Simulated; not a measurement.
The numbers below are computed, except where a source is named.
Task: The mendelevium ion Md31+, 70 electrons, occupied as [Xe] 4f14 5d2. Code: a radial shooting solver on a logarithmic mesh with Libxc functionals. Model: non-relativistic Kohn-Sham, XLYP, spin-polarised, spherical densities, point nucleus; open shells are filled with parallel spins first (spin-orbit coupling, left out, can overturn this in heavy ions); relativity is left out, which matters for an element this heavy. Some entries of the table are withheld. Estimate them.

orbital,occ.,eigenvalue (eV),<1/r> (bohr^-1)
1s up,1,-122878.5,100.4
1s down,1,-122878.5,100.4
2s up,1,-22472.64,23.92
2s down,1,-22471.75,23.92
2p up,3,-21840.21,23.97
2p down,3,-21839.52,23.97
3s up,1,-6499.472,9.511
3s down,1,-6499.067,9.511
3p up,3,-6184.467,9.482
3p down,3,-6184.084,9.482
3d up,5,-5596.906,9.444
3d down,5,-5596.320,9.443
4s up,1,-2349.005,4.425
4s down,1,-2348.396,4.425
4p up,3,-2198.354,4.358
4p down,3,-2197.688,4.358
4d up,5,-1916.777,4.229
4d down,5,-1915.966,4.230
4f up,7,-1524.524,4.039
4f down,7,-1523.719,4.040
5s up,1,-1120.553,2.300
5s down,1,-1116.517,2.302
5p up,3,-1053.413,2.241
5p down,3,-1049.364,2.243
5d up,2,-931.2456,(1)
5d down,0,-927.2102,(2)

Result: 
(1) 5d up <1/r> (bohr^-1): 2.124
(2) 5d down <1/r> (bohr^-1): 2.125

Cost: the run behind this needed 0.22 s on one thread (processor not recorded).
